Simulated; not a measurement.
Program: an electronic-structure code.

The input (input.yaml):

```yaml
accuracy: low
crystal:
  lattice:
    - [7.387659, 0.0, 0.0]
    - [0.0, 7.387659, 0.0]
    - [0.0, 0.0, 7.387659]
  atoms:
    - { symbol: O, position: [-0.06499754, 0.63345652, 0.87363927] }
    - { symbol: C, position: [0.02237061, 0.79379387, 0.86514826] }
    - { symbol: O, position: [0.17998483, 0.81304087, 0.85400325] }
    - { symbol: H, position: [0.02844923, 0.52549518, 0.89028955] }
    - { symbol: H, position: [-0.0840485, 0.90741818, 0.85131633] }
    - { symbol: O, position: [0.00034837, 0.57482986, 0.35613177] }
    - { symbol: C, position: [0.0971439, 0.72344676, 0.33224113] }
    - { symbol: O, position: [0.24412664, 0.74693675, 0.40296441] }
    - { symbol: H, position: [0.06138002, 0.48347339, 0.44610081] }
    - { symbol: H, position: [0.02441935, 0.82786212, 0.25753208] }
    - { symbol: O, position: [0.68226934, -0.05086063, 0.36020665] }
    - { symbol: C, position: [0.7869969, 0.07637517, 0.42802297] }
    - { symbol: O, position: [0.91575481, 0.05072699, 0.52971596] }
    - { symbol: H, position: [0.67132499, -0.1740584, 0.41270785] }
    - { symbol: H, position: [0.75476562, 0.22375019, 0.39112529] }
    - { symbol: O, position: [0.01255924, 0.21979655, 1.14079868] }
    - { symbol: C, position: [0.12537632, 0.21878959, 1.00363882] }
    - { symbol: O, position: [0.15898861, 0.35632721, 0.90948444] }
    - { symbol: H, position: [-0.06420698, 0.33683418, 1.14620348] }
    - { symbol: H, position: [0.1990369, 0.09486235, 0.96669732] }
    - { symbol: O, position: [0.43031275, 0.40098199, 0.2263304] }
    - { symbol: C, position: [0.56404037, 0.50623302, 0.17540922] }
    - { symbol: O, position: [0.71943854, 0.45538744, 0.13498587] }
    - { symbol: H, position: [0.46488252, 0.27354214, 0.2156434] }
    - { symbol: H, position: [0.52939361, 0.64627645, 0.16584469] }
    - { symbol: O, position: [0.56403667, 0.60488117, 0.83206431] }
    - { symbol: C, position: [0.52455659, 0.68129048, 0.67788587] }
    - { symbol: O, position: [0.62374619, 0.66242693, 0.54473384] }
    - { symbol: H, position: [0.69205308, 0.56593046, 0.84147118] }
    - { symbol: H, position: [0.38363073, 0.74718657, 0.66420282] }
    - { symbol: O, position: [0.43959873, 1.01869713, 0.12668579] }
    - { symbol: C, position: [0.53365844, 1.05382295, -0.0342254] }
    - { symbol: O, position: [0.69545166, 1.02590083, -0.04603474] }
    - { symbol: H, position: [0.52530121, 0.97555182, 0.21905059] }
    - { symbol: H, position: [0.4428593, 1.10434182, -0.14321508] }
    - { symbol: O, position: [0.11523851, 0.31474535, 0.55545643] }
    - { symbol: C, position: [0.28307697, 0.28404315, 0.59115994] }
    - { symbol: O, position: [0.35249661, 0.13294576, 0.59655839] }
    - { symbol: H, position: [0.03967427, 0.20576437, 0.53049654] }
    - { symbol: H, position: [0.3588478, 0.42176969, 0.61510647] }
basis:
  ecutwfc: 420.0
kpoints:
  mp_grid: { grid: [1, 1, 1] }
hamiltonian:
  xc: pbe
  dispersion: d3bj
scf:
  occupations: { method: fermi_dirac, width: 0.05 }
  lower_state_search: "off"
  max_iter: 53
md:
  timestep: 0.5
  n_steps: 25
  ensemble: nvt_langevin
  initial_velocities: maxwell_boltzmann
  seed: 760179
```

Run as:

```bash
$ dft run input.yaml --threads 1 --pin off --max-ram 3072MiB --backend cpu --events-out ev --progress --plain --runs-dir out
```

Does this input run?

The input was rejected before any iteration.

```
Error: invalid value for `md.temperature`: is required — the nvt_* ensembles, npt_langevin and the maxwell_boltzmann velocity draw need a target temperature in K
```

Run time: the PBE-D3(BJ) dynamics run behind this (40 atoms in its input) lasted 0.02 s of wall time on one thread of Arm Neoverse V2. The host was shared, and the program was a development build.
